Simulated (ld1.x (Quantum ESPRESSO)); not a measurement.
## Building the PAW potential for mercury (Hg) (BLYP, fully relativistic).

ld1.x (Quantum ESPRESSO) 7.5 was run on this input:

```
&input
   title='Hg', zed=80., rel=2, dft='BLYP', iswitch=3,
   config='[Xe] 4f14 5d10 6s0 6p0', rel_dist='average',
   nld=5, rlderiv=2.55, eminld=-8.0, emaxld=5.0, deld=0.04
 /
 &inputp
   pseudotype=3, lpaw=.true., tm=.true., lloc=-1, rcloc=1.55,
   nlcc=.true., new_core_ps=.true., rcore=1.70,
   which_augfun='PSQ', rmatch_augfun_nc=.true.,
   file_pseudopw='Hg.UPF', file_wfcaegen='ae.wfc', file_wfcncgen='nc.wfc', file_beta='beta', file_chi='chi', file_wfcusgen='us.wfc'
 /
6
6S  1  0   0.00   0.00  2.05  2.25  0.0
6S  1  0   0.00  -0.90  2.05  2.25  0.0
5P  2  1   6.00   0.00  1.60  1.85  0.0
6P  3  1   0.00   0.00  1.60  1.85  0.0
5D  3  2  10.00   0.00  2.20  2.35  0.0
5D  3  2   0.00   0.50  2.20  2.35  0.0
 &test
   configts(1)='5p6 5d10 6s0 6p0'
 /
```

Command:

```bash
ld1.x < Hg.in > Hg.out
```

Resulting log (shortened: banner, matrices, multipoles, cross overlaps and the repeated all-electron block are left out):

```
Program LD1 v.7.5
     --------------------------- All-electron run ----------------------------

     Hg
     dirac relativistic calculation

     atomic number is 80.00
     dft =BLYP   lsd =0 sic =0 latt =0  beta=0.20 tr2=1.0E-14
     Exchange-correlation= BLYP
                           (   1   3   1   3   0   0   0)
     mesh =1279 r(mesh) =  98.78773 a.u. xmin = -7.00 dx = 0.01250
     1 Ry =  13.60569312 eV, c = 137.03599908

     n l j   nl                  e(Ry)          e(Ha)          e(eV)
     Spin orbit split results
     1 0 0.5 1S 1( 2.00)     -6105.9274     -3052.9637    -83075.3749
     2 0 0.5 2S 1( 2.00)     -1082.4132      -541.2066    -14726.9823
     2 1 0.5 2P 1( 2.00)     -1038.4308      -519.2154    -14128.5713
     2 1 1.5 2P 1( 4.00)      -895.2074      -447.6037    -12179.9165
     3 0 0.5 3S 1( 2.00)      -257.8833      -128.9417     -3508.6814
     3 1 0.5 3P 1( 2.00)      -238.1104      -119.0552     -3239.6568
     3 1 1.5 3P 1( 4.00)      -206.3873      -103.1936     -2808.0419
     4 0 0.5 4S 1( 2.00)       -57.7750       -28.8875      -786.0689
     4 1 0.5 4P 1( 2.00)       -49.3052       -24.6526      -670.8320
     4 1 1.5 4P 1( 4.00)       -41.6423       -20.8212      -566.5730
     3 2 1.5 3D 1( 4.00)      -173.7151       -86.8576     -2363.5146
     3 2 2.5 3D 1( 6.00)      -166.9192       -83.4596     -2271.0517
     5 0 0.5 5S 1( 2.00)       -10.0740        -5.0370      -137.0643
     5 1 0.5 5P 1( 2.00)        -7.2805        -3.6402       -99.0560
     5 1 1.5 5P 1( 4.00)        -5.9340        -2.9670       -80.7358
     4 2 1.5 4D 1( 4.00)       -27.8184       -13.9092      -378.4883
     4 2 2.5 4D 1( 6.00)       -26.3903       -13.1952      -359.0589
     4 3 2.5 4F 1( 6.00)        -8.6000        -4.3000      -117.0083
     4 3 3.5 4F 1( 8.00)        -8.2918        -4.1459      -112.8152
     5 2 1.5 5D 1( 4.00)        -2.1921        -1.0961       -29.8255
     5 2 2.5 5D 1( 6.00)        -2.0511        -1.0255       -27.9061
     6 0 0.5 6S 1( 0.00)        -1.7278        -0.8639       -23.5085
     6 1 0.5 6P 1( 0.00)        -1.2000        -0.6000       -16.3267
     6 1 1.5 6P 1( 0.00)        -1.0781        -0.5390       -14.6677
     Averaged results
     1 0     1S 1( 2.00)     -6105.9274     -3052.9637    -83075.3749
     2 0     2S 1( 2.00)     -1082.4132      -541.2066    -14726.9823
     2 1     2P 1( 6.00)      -942.9485      -471.4743    -12829.4681
     3 0     3S 1( 2.00)      -257.8833      -128.9417     -3508.6814
     3 1     3P 1( 6.00)      -216.9616      -108.4808     -2951.9136
     4 0     4S 1( 2.00)       -57.7750       -28.8875      -786.0689
     4 1     4P 1( 6.00)       -44.1966       -22.0983      -601.3260
     3 2     3D 1(10.00)      -169.6376       -84.8188     -2308.0369
     5 0     5S 1( 2.00)       -10.0740        -5.0370      -137.0643
     5 1     5P 1( 6.00)        -6.3828        -3.1914       -86.8425
     4 2     4D 1(10.00)       -26.9616       -13.4808      -366.8307
     4 3     4F 1(14.00)        -8.4238        -4.2119      -114.6122
     5 2     5D 1(10.00)        -2.1075        -1.0537       -28.6739
     6 0     6S 1( 0.00)        -1.7278        -0.8639       -23.5085
     6 1     6P 1( 0.00)        -1.1187        -0.5594       -15.2207

     final scf error:  4.9E-15 reached in  30 iterations

     Etot =  -39324.231748 Ry,  -19662.115874 Ha, -535033.429454 eV

     Ekin =   45390.738548 Ry,   22695.369274 Ha,  617572.459316 eV
     Encl =  -99123.417331 Ry,  -49561.708666 Ha,-1348642.797509 eV
     Eh   =   15156.981816 Ry,    7578.490908 Ha,  206221.243266 eV
     Exc  =    -748.534781 Ry,    -374.267391 Ha,  -10184.334527 eV

     normalization and overlap integrals

     s(1S/1S) =  1.000000  <r> =   0.0166  <r2> =    0.0004  r(max) =   0.0102
     s(2S/2S) =  1.000000  <r> =   0.0692  <r2> =    0.0057  r(max) =   0.0589
     s(2P/2P) =  1.000000  <r> =   0.0569  <r2> =    0.0041  r(max) =   0.0442
     s(2P/2P) =  1.000000  <r> =   0.0656  <r2> =    0.0052  r(max) =   0.0513
     s(3S/3S) =  1.000000  <r> =   0.1801  <r2> =    0.0372  r(max) =   0.1662
     s(3P/3P) =  1.000000  <r> =   0.1704  <r2> =    0.0339  r(max) =   0.1561
     s(3P/3P) =  1.000000  <r> =   0.1863  <r2> =    0.0403  r(max) =   0.1704
     s(4S/4S) =  1.000000  <r> =   0.3991  <r2> =    0.1799  r(max) =   0.3746
     s(4P/4P) =  1.000000  <r> =   0.4011  <r2> =    0.1833  r(max) =   0.3746
     s(4P/4P) =  1.000000  <r> =   0.4354  <r2> =    0.2155  r(max) =   0.4037
     s(3D/3D) =  1.000000  <r> =   0.1621  <r2> =    0.0309  r(max) =   0.1327
     s(3D/3D) =  1.000000  <r> =   0.1670  <r2> =    0.0326  r(max) =   0.1378
     s(5S/5S) =  1.000000  <r> =   0.9021  <r2> =    0.9131  r(max) =   0.8232
     s(5P/5P) =  1.000000  <r> =   0.9717  <r2> =    1.0668  r(max) =   0.8763
     s(5P/5P) =  1.000000  <r> =   1.0683  <r2> =    1.2909  r(max) =   0.9565
     s(4D/4D) =  1.000000  <r> =   0.4425  <r2> =    0.2264  r(max) =   0.3987
     s(4D/4D) =  1.000000  <r> =   0.4537  <r2> =    0.2378  r(max) =   0.4088
     s(4F/4F) =  1.000000  <r> =   0.4793  <r2> =    0.2774  r(max) =   0.3653
     s(4F/4F) =  1.000000  <r> =   0.4861  <r2> =    0.2853  r(max) =   0.3699
     s(5D/5D) =  1.000000  <r> =   1.4157  <r2> =    2.3468  r(max) =   1.1394
     s(5D/5D) =  1.000000  <r> =   1.4706  <r2> =    2.5363  r(max) =   1.1829
     s(6S/6S) =  1.000000  <r> =   2.3882  <r2> =    6.4065  r(max) =   2.1022
     s(6P/6P) =  1.000000  <r> =   2.8629  <r2> =    9.2353  r(max) =   2.4731
     s(6P/6P) =  1.000000  <r> =   3.1290  <r2> =   10.9974  r(max) =   2.7332

     ------------------------ End of All-electron run ------------------------

     --------------------- Generating PAW atomic setup --------------------

      Generating local potential from pseudized AE potential:
      Matching radius rcloc =   1.5500

      Local pseudo, rcloc= 1.557 Estimated cut-off energy=     9.97 Ry

      Computing core charge for nlcc:

       r > 1.72 : true rho core
      Core charge pseudized with two Bessel functions
      Integrated core pseudo-charge :   1.78

     Fully relativistic calculation: |psi|^2

     Wfc 6S LC norm =  0.99990890 SC norm =  0.00008796 missing  0.00000314
     Speed at rcutus      0.682 a.u.,  v/c =  0.004979,  (v/c)^2 =  0.00002479

     Wfc 5P LC norm =  0.99946271 SC norm =  0.00053729 missing  0.00000001
     Speed at rcutus      0.490 a.u.,  v/c =  0.003578,  (v/c)^2 = -0.00001280

     Wfc 5P LC norm =  0.99954807 SC norm =  0.00045188 missing  0.00000004
     Speed at rcutus      0.537 a.u.,  v/c =  0.003921,  (v/c)^2 = -0.00001537

     Wfc 6P LC norm =  0.99993861 SC norm =  0.00006097 missing  0.00000042
     Speed at rcutus      0.849 a.u.,  v/c =  0.006198,  (v/c)^2 =  0.00003842

     Wfc 6P LC norm =  0.99994802 SC norm =  0.00004587 missing  0.00000610
     Speed at rcutus      0.686 a.u.,  v/c =  0.005008,  (v/c)^2 =  0.00002508

     Wfc 5D LC norm =  0.99973929 SC norm =  0.00026064 missing  0.00000008
     Speed at rcutus      0.210 a.u.,  v/c =  0.001536,  (v/c)^2 =  0.00000236

     Wfc 5D LC norm =  0.99975780 SC norm =  0.00024084 missing  0.00000136
     Speed at rcutus      0.276 a.u.,  v/c =  0.002015,  (v/c)^2 =  0.00000406
      Wfc-us  6S rcutus= 2.266  Estimated cut-off energy=     8.97 Ry
      Wfc-us  6S rcutus= 2.266  Estimated cut-off energy=    10.39 Ry
      Wfc-us  5P rcutus= 1.855  Estimated cut-off energy=    25.97 Ry
      Wfc-us  5P rcutus= 1.855  Estimated cut-off energy=    25.46 Ry
      Wfc-us  6P rcutus= 1.855  Estimated cut-off energy=    19.83 Ry
      Wfc-us  6P rcutus= 1.855  Estimated cut-off energy=    47.61 Ry
      Wfc-us  5D rcutus= 2.323  Estimated cut-off energy=    22.37 Ry
      Wfc-us  5D rcutus= 2.323  Estimated cut-off energy=    22.26 Ry
      Wfc-us  5D rcutus= 2.323  Estimated cut-off energy=    18.78 Ry
      Wfc-us  5D rcutus= 2.323  Estimated cut-off energy=    18.50 Ry

     Required augmentation: PSQ   radius:    2.350000

     Q pseudized with Bessel functions
     Expected ecutrho=     128.1341 due to l1=  1   l2=  2

     Estimated PAW energy = -949.136150 Ryd

     ------------------- End of pseudopotential generation -------------------

     Computing logarithmic derivative in   2.55166
     Computing logarithmic derivative in   2.55166
     Computing the partial wave expansion
     R is outside the sphere for l=    0 j= 0.50
     R is outside the sphere for l=    0 j= 0.50
     R is outside the sphere for l=    1 j= 0.50
     R is outside the sphere for l=    1 j= 0.50
     R is outside the sphere for l=    1 j= 1.50
     R is outside the sphere for l=    1 j= 1.50
     R is outside the sphere for l=    2 j= 1.50
     R is outside the sphere for l=    2 j= 1.50
     R is outside the sphere for l=    2 j= 2.50
     R is outside the sphere for l=    2 j= 2.50

     ---------------------- Testing the pseudopotential ----------------------

     Hg
     dirac relativistic calculation

     atomic number is 80.00   valence charge is 18.00
     dft = SLA  LYP  B88  BLYP   lsd =0 sic =0 latt =0  beta=0.20 tr2=1.0E-14
     mesh =1279 r(mesh) =  98.78773 xmin = -7.00 dx = 0.01250

     n l  j  nl             e AE (Ry)       e PS (Ry)    De AE-PS (Ry)
     2 1 0.5 5P   1( 2.00)       -7.28048       -7.28048       -0.00000
     2 1 1.5 5P   1( 4.00)       -5.93397       -5.93397       -0.00000
     3 2 1.5 5D   1( 4.00)       -2.19213       -2.19214        0.00000
     3 2 2.5 5D   1( 6.00)       -2.05106       -2.05106        0.00000
     1 0 0.5 6S   1( 0.00)       -1.72784       -1.72785        0.00000
     3 1 0.5 6P   1( 0.00)       -1.19999       -1.19998       -0.00001
     3 1 1.5 6P   1( 0.00)       -1.07806       -1.07806       -0.00000

     eps = 1.5E-15  iter =  5

     Etot =  -39324.231748 Ry,  -19662.115874 Ha, -535033.429454 eV
     Etotps =  -949.136148 Ry,    -474.568074 Ha,  -12913.655163 eV

     Ekin =     421.960273 Ry,     210.980137 Ha,    5741.061990 eV
     Encl =    -802.312793 Ry,    -401.156397 Ha,  -10916.021655 eV
     Ehrt =     179.751169 Ry,      89.875585 Ha,    2445.639244 eV
     Ecxc =    -748.534797 Ry,    -374.267399 Ha,  -10184.334743 eV
     (Ecc =      -1.743819 Ry,      -0.871909 Ha,     -23.725860 eV)

     ---------------------- End of pseudopotential test ----------------------
```

Generation and configuration tests took about 4.6 s on one core of a shared server CPU.

Transferability test of the new file with ld1.x, input:

```
&input
   title='Hg', zed=80., rel=2, dft='BLYP', iswitch=2,
   config='[Xe] 4f14 5d10 6s0 6p0', rel_dist='average'
 /
 &test
   file_pseudo='Hg.UPF', nconf=8,
   configts(1)='5p6 5d10 6s0 6p0',
   configts(2)='5p6 5d10 6s2 6p0',
   configts(3)='5p6 5d10 6s1 6p0',
   configts(4)='5p6 5d9 6s0 6p0',
   configts(5)='5p5 5d10 6s2 6p0',
   configts(6)='5p6 5d9 6s2 6p0',
   configts(7)='5p6 5d8 6s0 6p0',
   configts(8)='5p6 5d9 6s2 6p1'
 /
```

```bash
ld1.x < Hg.test.in > Hg.test.out
```

Pseudopotential blocks of its output, shortened (energy terms left out; the distinct warnings before each block abridged to one line each):

```
     ---------------------- Testing the pseudopotential ----------------------

     n l  j  nl             e AE (Ry)       e PS (Ry)    De AE-PS (Ry)
     2 1 0.5 5P   1( 2.00)       -7.28048       -7.28048       -0.00000
     2 1 1.5 5P   1( 4.00)       -5.93397       -5.93397       -0.00000
     3 2 1.5 5D   1( 4.00)       -2.19213       -2.19214        0.00000
     3 2 2.5 5D   1( 6.00)       -2.05106       -2.05106        0.00000
     1 0 0.5 6S   1( 0.00)       -1.72784       -1.72785        0.00000
     3 1 0.5 6P   1( 0.00)       -1.19999       -1.19998       -0.00001
     3 1 1.5 6P   1( 0.00)       -1.07806       -1.07806       -0.00000

     eps = 2.6E-15  iter =  6

     Etot =  -39324.231747 Ry,  -19662.115874 Ha, -535033.429454 eV
     Etotps =  -949.136148 Ry,    -474.568074 Ha,  -12913.655165 eV

     ---------------------- End of pseudopotential test ----------------------

          Warning: n=2, l=1 expected 0 nodes, found 1
     ---------------------- Testing the pseudopotential ----------------------

     n l  j  nl             e AE (Ry)       e PS (Ry)    De AE-PS (Ry)
     2 1 0.5 5P   1( 2.00)       -5.86492       -5.86583        0.00091
     2 1 1.5 5P   1( 4.00)       -4.51699       -4.51761        0.00062
     3 2 1.5 5D   1( 4.00)       -0.79670       -0.79728        0.00057
     3 2 2.5 5D   1( 6.00)       -0.66178       -0.66231        0.00054
     1 0 0.5 6S   1( 2.00)       -0.49986       -0.49987        0.00001
     3 1 0.5 6P   1( 0.00)       -0.11607       -0.11617        0.00010
     3 1 1.5 6P   1( 0.00)       -0.06910       -0.06911        0.00001

     eps = 7.1E-15  iter = 23

     Etot =  -39326.421191 Ry,  -19663.210595 Ha, -535063.218349 eV
     Etotps =  -951.325639 Ry,    -475.662819 Ha,  -12943.444698 eV
     dEtot_ae =      -2.189443 Ry
     dEtot_ps =      -2.189490 Ry,   Delta E=       0.000047 Ry

     ---------------------- End of pseudopotential test ----------------------

          ---------------------- Testing the pseudopotential ----------------------

     n l  j  nl             e AE (Ry)       e PS (Ry)    De AE-PS (Ry)
     2 1 0.5 5P   1( 2.00)       -6.53356       -6.53407        0.00051
     2 1 1.5 5P   1( 4.00)       -5.18678       -5.18715        0.00038
     3 2 1.5 5D   1( 4.00)       -1.45860       -1.45891        0.00031
     3 2 2.5 5D   1( 6.00)       -1.32095       -1.32125        0.00029
     1 0 0.5 6S   1( 1.00)       -1.08528       -1.08531        0.00003
     3 1 0.5 6P   1( 0.00)       -0.62151       -0.62157        0.00006
     3 1 1.5 6P   1( 0.00)       -0.53395       -0.53397        0.00002

     eps = 6.2E-15  iter = 13

     Etot =  -39325.634162 Ry,  -19662.817081 Ha, -535052.510274 eV
     Etotps =  -950.538582 Ry,    -475.269291 Ha,  -12932.736251 eV
     dEtot_ae =      -1.402414 Ry
     dEtot_ps =      -1.402434 Ry,   Delta E=       0.000020 Ry

     ---------------------- End of pseudopotential test ----------------------

          ---------------------- Testing the pseudopotential ----------------------

     n l  j  nl             e AE (Ry)       e PS (Ry)    De AE-PS (Ry)
     2 1 0.5 5P   1( 2.00)       -8.37053       -8.37241        0.00188
     2 1 1.5 5P   1( 4.00)       -7.00982       -7.01131        0.00148
     3 2 1.5 5D   1( 3.60)       -3.20157       -3.20280        0.00123
     3 2 2.5 5D   1( 5.40)       -3.04960       -3.05076        0.00116
     1 0 0.5 6S   1( 0.00)       -2.52272       -2.52265       -0.00007
     3 1 0.5 6P   1( 0.00)       -1.91371       -1.91413        0.00042
     3 1 1.5 6P   1( 0.00)       -1.74834       -1.74837        0.00003

     eps = 8.7E-15  iter = 12

     Etot =  -39321.629831 Ry,  -19660.814916 Ha, -534998.028578 eV
     Etotps =  -946.533750 Ry,    -473.266875 Ha,  -12878.247734 eV
     dEtot_ae =       2.601916 Ry
     dEtot_ps =       2.602398 Ry,   Delta E=      -0.000482 Ry

     ---------------------- End of pseudopotential test ----------------------

          ---------------------- Testing the pseudopotential ----------------------

     n l  j  nl             e AE (Ry)       e PS (Ry)    De AE-PS (Ry)
     2 1 0.5 5P   1( 1.67)       -6.91170       -6.91304        0.00134
     2 1 1.5 5P   1( 3.33)       -5.53663       -5.53833        0.00170
     3 2 1.5 5D   1( 4.00)       -1.72202       -1.72434        0.00231
     3 2 2.5 5D   1( 6.00)       -1.57187       -1.57421        0.00234
     1 0 0.5 6S   1( 2.00)       -1.18116       -1.18086       -0.00029
     3 1 0.5 6P   1( 0.00)       -0.68083       -0.68112        0.00028
     3 1 1.5 6P   1( 0.00)       -0.57994       -0.57904       -0.00090

     eps = 5.1E-15  iter = 16

     Etot =  -39320.952703 Ry,  -19660.476351 Ha, -534988.815776 eV
     Etotps =  -945.856559 Ry,    -472.928279 Ha,  -12869.034079 eV
     dEtot_ae =       3.279045 Ry
     dEtot_ps =       3.279589 Ry,   Delta E=      -0.000544 Ry

     ---------------------- End of pseudopotential test ----------------------

          ---------------------- Testing the pseudopotential ----------------------

     n l  j  nl             e AE (Ry)       e PS (Ry)    De AE-PS (Ry)
     2 1 0.5 5P   1( 2.00)       -6.78381       -6.78639        0.00258
     2 1 1.5 5P   1( 4.00)       -5.42535       -5.42714        0.00179
     3 2 1.5 5D   1( 3.60)       -1.65080       -1.65208        0.00128
     3 2 2.5 5D   1( 5.40)       -1.50593       -1.50708        0.00116
     1 0 0.5 6S   1( 2.00)       -1.16820       -1.16803       -0.00018
     3 1 0.5 6P   1( 0.00)       -0.67505       -0.67505       -0.00000
     3 1 1.5 6P   1( 0.00)       -0.57614       -0.57579       -0.00035

     eps = 6.7E-15  iter = 64

     Etot =  -39325.291592 Ry,  -19662.645796 Ha, -535047.849367 eV
     Etotps =  -950.195240 Ry,    -475.097620 Ha,  -12928.064842 eV
     dEtot_ae =      -1.059844 Ry
     dEtot_ps =      -1.059092 Ry,   Delta E=      -0.000752 Ry

     ---------------------- End of pseudopotential test ----------------------

          ---------------------- Testing the pseudopotential ----------------------

     n l  j  nl             e AE (Ry)       e PS (Ry)    De AE-PS (Ry)
     2 1 0.5 5P   1( 2.00)       -9.54792       -9.55322        0.00529  !
     2 1 1.5 5P   1( 4.00)       -8.16900       -8.17365        0.00466
     3 2 1.5 5D   1( 3.20)       -4.28881       -4.29270        0.00389
     3 2 2.5 5D   1( 4.80)       -4.12562       -4.12936        0.00374
     1 0 0.5 6S   1( 0.00)       -3.37721       -3.37756        0.00035
     3 1 0.5 6P   1( 0.00)       -2.69392       -2.69701        0.00308
     3 1 1.5 6P   1( 0.00)       -2.48568       -2.48716        0.00147

     eps = 3.3E-15  iter = 12

     Etot =  -39317.985150 Ry,  -19658.992575 Ha, -534948.440166 eV
     Etotps =  -942.886703 Ry,    -471.443351 Ha,  -12828.627131 eV
     dEtot_ae =       6.246597 Ry
     dEtot_ps =       6.249445 Ry,   Delta E=      -0.002848 Ry

     ---------------------- End of pseudopotential test ----------------------

          Warning: convergence not achieved
     ---------------------- Testing the pseudopotential ----------------------

     n l  j  nl             e AE (Ry)       e PS (Ry)    De AE-PS (Ry)
     2 1 0.5 5P   1( 2.00)       -6.25268       -6.25578        0.00310
     2 1 1.5 5P   1( 4.00)       -4.89384       -4.89605        0.00221
     3 2 1.5 5D   1( 3.60)       -1.12154       -1.12312        0.00157
     3 2 2.5 5D   1( 5.40)       -0.97758       -0.97901        0.00143
     1 0 0.5 6S   1( 2.00)       -0.67420       -0.67411       -0.00008
     3 1 0.5 6P   1( 0.33)       -0.22619       -0.22628        0.00009
     3 1 1.5 6P   1( 0.67)       -0.15471       -0.15453       -0.00017

     eps = 1.9E-07  iter =201

     Etot =  -39325.677241 Ry,  -19662.838620 Ha, -535053.096393 eV
     Etotps =  -950.580717 Ry,    -475.290358 Ha,  -12933.309522 eV
     dEtot_ae =      -1.445493 Ry
     dEtot_ps =      -1.444569 Ry,   Delta E=      -0.000925 Ry

     ---------------------- End of pseudopotential test ----------------------
```
